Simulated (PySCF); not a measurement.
All values below come from PBE-D3(BJ)/def2-TZVP // B3LYP-D3(BJ)/def2-SVP (PySCF). Gas-phase values, no solvent. Excitations are Tamm–Dancoff values on a coarser integration grid. The basis has no diffuse functions, so Rydberg states are missing or too high.

Reference species (SMILES): `Fc1ccncc1` (neutral, multiplicity 1).

The S1–T1 gap (TDA) is 0.33 eV. The dipole moment is 0.90 D.

Changed species: `Fc1cccnc1`.

### Question
Give the shifts of the S1–T1 gap (TDA) and dipole moment.

### Answer
the S1–T1 gap (TDA) rises by 0.28 eV, to 0.61 eV; the dipole moment rises by 1.04 D, to 1.94 D.
